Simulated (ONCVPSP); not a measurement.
Logarithmic derivatives: plutonium (Pu), ONCV

- Element: plutonium
- Generator: ONCVPSP 4.0.1
- Type: optimised norm-conserving Vanderbilt (ONCV)
- Functional: PBEsol
- Relativity: scalar-relativistic
- Frozen core: [Xe] 4f14 5d10
- Valence charge: 16
- Reference configuration: 5f5.5 6s2 6p6 6d0.5 7s2
- Partial waves: 6s+7s: rc 2.55 bohr, ncon 5, nbas 8, qcut 4.9 1/bohr, 2 projectors; 6p: rc 1.80 bohr, ncon 4, nbas 8, qcut 3.1 1/bohr, 3 projectors, debl 3.8 Ha; 6d: rc 3.10 bohr, ncon 4, nbas 8, qcut 3.1 1/bohr, 2 projectors, debl 1.5 Ha; 5f: rc 1.85 bohr, ncon 3, nbas 8, qcut 8.3 1/bohr, 3 projectors, debl 3.4 Ha
- Local potential: polynomial inside 1.55 bohr (lpopt 5, dvloc0 1 Ha)
- Core correction: none

The phase is arctan(r·R′/R) of the radial function R(r), unwrapped; energies in Ha, scanned from -3 to 5 Ha. A pole is an energy at which the radial function vanishes at the test radius. The pseudo phase is shifted by a multiple of π to meet the all-electron one at the reference energy, and phase errors are pseudo minus all-electron; the curves can meet again beyond the range given. Levels narrower than the energy grid can be missing from the lists of poles.

Task: For each channel, where are the poles, and over which energies does the pseudopotential scatter like the atom?

Result:

```csv
channel,radius (bohr),reference energy (Ha),"poles, all-electron","poles, pseudo",unbroken range about the reference energy with phases within 0.05 rad,phase error 1 Ha above the reference energy (rad)
s,2.59,-0.15,"-1.77, 2.26","-1.77, 1.26, 2.32",below 1.2,-0.005
p,1.83,-0.87,1.10,1.10,the whole range,-0.000
d,3.15,-0.07,"0.35, 2.99","0.35, 3.01",below 4.2,+0.000
f,1.87,-0.13,0.35,0.35,the whole range,+0.000
```

Note: no bound ghost flagged; GHOST(+) flagged for s at 34.6 eV, d at 241.8 eV, p at 332.6 eV.

Phases in the f channel:

| E (Ha) | all-electron | pseudo |
| --- | --- | --- |
| -2.98 | 1.295 | 1.295 |
| -2.76 | 1.281 | 1.281 |
| -2.54 | 1.264 | 1.264 |
| -2.32 | 1.243 | 1.243 |
| -2.10 | 1.219 | 1.219 |
| -1.88 | 1.188 | 1.188 |
| -1.66 | 1.147 | 1.147 |
| -1.44 | 1.091 | 1.091 |
| -1.22 | 1.008 | 1.008 |
| -1.00 | 0.870 | 0.870 |
| -0.78 | 0.606 | 0.605 |
| -0.56 | 0.040 | 0.039 |
| -0.34 | -0.744 | -0.744 |
| -0.12 | -1.205 | -1.205 |
| 0.10 | -1.428 | -1.428 |
| 0.32 | -1.557 | -1.557 |
| 0.54 | -1.647 | -1.647 |
| 0.76 | -1.721 | -1.721 |
| 0.98 | -1.789 | -1.789 |
| 1.20 | -1.861 | -1.861 |
| 1.42 | -1.944 | -1.944 |
| 1.64 | -2.051 | -2.051 |
| 1.86 | -2.199 | -2.199 |
| 2.08 | -2.421 | -2.422 |
| 2.30 | -2.763 | -2.764 |
| 2.52 | -3.221 | -3.221 |
| 2.74 | -3.656 | -3.656 |
| 2.96 | -3.961 | -3.962 |
| 3.18 | -4.156 | -4.156 |
| 3.40 | -4.283 | -4.283 |
| 3.62 | -4.372 | -4.372 |
| 3.84 | -4.436 | -4.436 |
| 4.06 | -4.486 | -4.486 |
| 4.28 | -4.525 | -4.525 |
| 4.50 | -4.557 | -4.557 |
| 4.72 | -4.584 | -4.584 |
| 4.94 | -4.607 | -4.607 |

The phases are scanned on a grid, which can step over a narrow ghost, so a range of agreement may be shorter than given.

The ONCVPSP run behind this took 8.2 s of wall time on one thread (processor not recorded).
